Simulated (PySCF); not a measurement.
The numbers are results of PySCF with PBE0-D4/def2-TZVP, not measurements. All species are isolated molecules in the gas phase. One relaxed conformer stands for a flexible species; it need not be the lowest. Delta-SCF ions had no search for a lower state. Excitations are Tamm–Dancoff values on a coarser integration grid. The basis has no diffuse functions, so Rydberg states are missing or too high.

Reference species (SMILES): `N/C=[SiH]\N` (neutral, multiplicity 1).

| Property | Result |
|---|---|
| T1 excitation (TDA) | 1.45 eV |
| vertical ionisation energy (Delta-SCF) | 6.92 eV |
| HOMO–LUMO gap | 3.98 eV |

Changed species: `C=N[SiH2]N`.

Problem. What does the change do to the T1 excitation (TDA), vertical ionisation energy (Delta-SCF) and HOMO–LUMO gap?

Solution. the T1 excitation (TDA) goes up by 1.99 eV, to 3.44 eV; the vertical ionisation energy (Delta-SCF) rises by 2.13 eV, to 9.05 eV; the HOMO–LUMO gap rises by 2.18 eV, to 6.16 eV.
